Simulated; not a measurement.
Exchange energies: the exact (Fock) value of the Kohn-Sham orbitals and density-functional approximations, as 100 (|E| - |E exact|)/|E exact|, negative where the magnitude is too small. Species: Rf2+ [Rn] 5f14 7s2; Ba+ [Xe] 6s1. Method: non-relativistic Kohn-Sham, LDA (Slater exchange, Perdew-Wang correlation), spin-polarised, spherical densities, point nucleus; computed with a radial shooting solver on a logarithmic mesh with Libxc functionals. Every spin shell is full or empty, so the densities are truly spherical. Functionals are evaluated on that one density, not self-consistently.

exact (hartree): Rf2+ -527.341; Ba+ -188.882
LDA: Rf2+ -3.34; Ba+ -4.64
PBE: Rf2+ -0.30; Ba+ -0.42
PBEsol: Rf2+ -1.58; Ba+ -2.18
OPTX: Rf2+ +2.23; Ba+ +1.34
EV93: Rf2+ -0.54; Ba+ -0.38
APBE: Rf2+ +0.22; Ba+ +0.29
SCAN: Rf2+ 0.00; Ba+ +0.13
MS2: Rf2+ -0.66; Ba+ -0.62
MVS: Rf2+ +0.04; Ba+ +0.04

Run times: of two timed runs behind this, the shorter took 0.51 s of wall time and the longer 0.61 s, on one thread (processor not recorded).
